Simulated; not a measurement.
Reactions of C3H7I (`CCCI`).

Gas-phase electronic energies from the program, PBE0-D4/def2-TZVP geometries. CBS: MP2 limit from def2 TZ/QZ plus the TZ coupled-cluster correction, frozen cores. This one scheme is used for every species, atoms too. Functionals use def2-TZVPP. B3LYP here is the variant with VWN-RPA as its local correlation; programs differ in this. Open shells (•) are unrestricted, without spin–orbit coupling. Spin–orbit coupling would lower the free atoms: a little for C; strongly for I. def2 core potentials past Kr. For I, Te outer-core shells are correlated without core-valence functions, so the limit isn't a true one: a few kJ/mol of doubt a bond, and 10 to 20 or more in all where bonds break to atoms. Each species was taken in one conformer, which may not be the lowest.

| reaction | B3LYP-D4 (kJ/mol) | CCSD(T)/CBS(def2) (kJ/mol) |
| --- | --- | --- |
| `CCCI` + H–F → `FCCI` + CH₄ | 25 | 41 |
| `CCCI` + `[NH2][AlH2]` → `C[NH][AlH2]` + `CCI` | 39 | 46 |
| `CCCI` → 3 C• + 7 H• + I• | 4031 | 4043 |
| `CCCI` + `C1CCCCC1` → `CCCC1CCCCC1` + HI | -20 | -20 |
| `CCCI` + HCl → `CCCl` + `CI` | 18 | 25 |
| `CCCI` + H₂Te → `[TeH]CI` + `CC` | 8 | 8 |
| `CCCI` + H₂ → `CCI` + CH₄ | -71 | -65 |
| `CCCI` + HCl → `CCCCl` + HI | 15 | 23 |
| `CCCI` → `CCI` + `[CH2]` (triplet) | 428 | 438 |
| `CCCI` + `O=CO` → `O=COCI` + `CC` | 46 | 56 |

Largest T1 diagnostic: 0.016, for `O=CO`.

Wall-clock times of runs on species here (2 to 27 atoms): PBE0-D4/def2-TZVPP single point (21 runs), 0.05 to 17 s each on 2 to 4 threads, plus one NVIDIA H100 GPU for 2 of the runs; PBE0-D4/def2-TZVP vibrational analysis (18 runs), 0.15 s to 3.3 min each on 2 to 4 threads. They ran on various AMD EPYC and Arm Neoverse processors (where recorded). Some hosts and some GPUs were shared, and the program was a development build.
